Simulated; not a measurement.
Numerical settings for neutral darmstadtium, [Rn] 5f14 6d9 7s1. Method: Dirac Kohn-Sham, BLYP, spin-unpolarised, spherical densities, finite nucleus; open shells are shared between the two j in proportion to 2j + 1; Fermi nuclear charge, rms radius 6.05 fm (estimated from 0.836 A^(1/3) + 0.57 fm); computed with a radial shooting solver on a logarithmic mesh with Libxc functionals. The defaults (mesh step 0.008 in ln r, mesh end at 40 bohr or more with all orbitals vanishing there, Anderson mixing 0.5 over 9 steps, residual threshold near 1e-9 with the energy settled to 1e-9 hartree or 1e-11 of itself, here a cap of 55 iterations) give E = -45063.635 hartree and 6d5/2 at -4.780 eV in 15 iterations. Run on one thread of a shared host, so times are rough (Arm Neoverse N1): 0.28 s of CPU time, 0.28 s wall, 15 iterations on 2440 mesh points. Changes against that run (0 stands for a change within the tolerance of the run):

setting                    iterations         converged  E (mhartree)  e(6d5/2) (meV)  CPU (s)
mesh step in ln r 0.05             15               yes        +0.986         -0.0308     0.07
mesh step in ln r 0.012            15               yes             0               0      0.2
mesh step in ln r 0.2               4                no      diverged               -     0.01
mesh end (bohr) 8                  15               yes         +1.61           +92.7     0.26
mesh end (bohr) 3                  14  level above zero      +2.5e+03       +1.92e+04      0.2
residual threshold 0.001           10               yes             0           -2.33     0.22
residual threshold 1e-05           11               yes             0          -0.221     0.23
mixing 0.01                        30               yes             0               0     0.51
linear mixing, mixing 0.8          55                no      +8.4e+04       -3.71e+05        2
linear mixing, mixing 0.5          31               yes             0               0     0.44
mixing history 3                   20               yes             0               0     0.33
iteration cap 8                     8                no             0           +8.27     0.16

Settled on a wrong energy, with an occupied level pushed above zero by the early mesh end: mesh end (bohr) 3 (+2.5 hartree). Apart from these: settings that end as converged yet miss the energy by more than 1 mhartree: mesh end (bohr) 8 (+0.00161 hartree). A mesh that ends early acts as a hard wall.
